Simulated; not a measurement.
C5H5ClF6OsP2⁻, that is OsCpCl(PF3)2 with one electron more. Charge -1, multiplicity 2. Geometry PBE-D4/def2-SVP, that of the neutral singlet; atoms count from 1.

Cartesian coordinates in Å:
```
Os -0.3331 0.0335 -0.1982
C 0.2616 2.0104 0.7464
C 1.2898 1.0015 0.9457
C 0.7251 -0.0586 1.7379
C -0.6552 0.2905 2.0343
C -0.9212 1.5511 1.4093
H 0.3721 2.9503 0.1945
H 2.3287 1.0661 0.6009
H 1.2595 -0.9465 2.0975
H -1.3649 -0.3002 2.6245
H -1.8996 2.0461 1.3743
Cl -2.5077 0.3661 -1.2182
P -0.6241 -2.1369 -0.4369
F -1.8096 -2.8530 0.3748
F 0.5602 -3.1100 0.0567
F -0.8805 -2.8050 -1.8704
P 0.7171 0.1668 -2.1250
F -0.0041 0.3145 -3.5470
F 1.7492 -0.9957 -2.5456
F 1.7367 1.4090 -2.2554
```

In the def2 sets Os takes a core potential; there is no spin–orbit coupling. The highest occupied level of the charge -1 doublet lies above zero (up to 1.46 eV). Energy differences put its binding near zero (0.08 eV; vertical, against the charge 0 singlet, at PBE0-D4/def2-SVP), which leaves it undecided.

Q: Estimate the Mulliken populations from the PBE0/def2-SVP orbitals of the program.

A: 
| atom | charge (e) | spin (α − β) | d electrons |
| --- | --- | --- | --- |
| Os1 | -0.43 | 0.50 | 7.27 |
| C2 | -0.04 | -0.05 | – |
| C3 | -0.13 | 0.03 | – |
| C4 | -0.12 | 0.01 | – |
| C5 | -0.05 | -0.06 | – |
| C6 | -0.07 | 0.31 | – |
| H7 | 0.03 | 0.00 | – |
| H8 | 0.03 | 0.00 | – |
| H9 | 0.03 | 0.00 | – |
| H10 | 0.03 | 0.00 | – |
| H11 | 0.03 | -0.02 | – |
| Cl12 | -0.42 | 0.17 | – |
| P13 | 1.08 | 0.04 | – |
| F14 | -0.34 | 0.01 | – |
| F15 | -0.34 | 0.00 | – |
| F16 | -0.33 | 0.00 | – |
| P17 | 1.05 | 0.05 | – |
| F18 | -0.33 | 0.01 | – |
| F19 | -0.35 | 0.00 | – |
| F20 | -0.35 | 0.00 | – |
Mulliken values depend strongly on the basis.

Q: Where does the spin sit?

A: Summed by element: Os 0.50, C 0.24, H -0.01, Cl 0.17, P 0.09, F 0.02, of 1 unpaired in all. Largest on single atoms: Os1 0.50, C6 0.31, Cl12 0.17.

Q: And the Mayer bond orders between heavy atoms (over 0.3)?

A: Os1–C2 0.36 (2.27 Å); Os1–C3 0.37 (2.21 Å); Os1–C4 0.40 (2.21 Å); Os1–C5 0.35 (2.27 Å); Os1–Cl12 0.85 (2.42 Å); Os1–P13 1.09 (2.20 Å); Os1–P17 1.11 (2.20 Å); C2–C3 1.11 (1.45 Å); C2–C6 1.16 (1.43 Å); C3–C4 1.21 (1.44 Å); C4–C5 1.09 (1.45 Å); C5–C6 1.18 (1.43 Å); P13–F14 0.92 (1.61 Å); P13–F15 0.91 (1.61 Å); P13–F16 0.94 (1.60 Å); P17–F18 0.94 (1.60 Å); P17–F19 0.92 (1.61 Å); P17–F20 0.90 (1.61 Å).
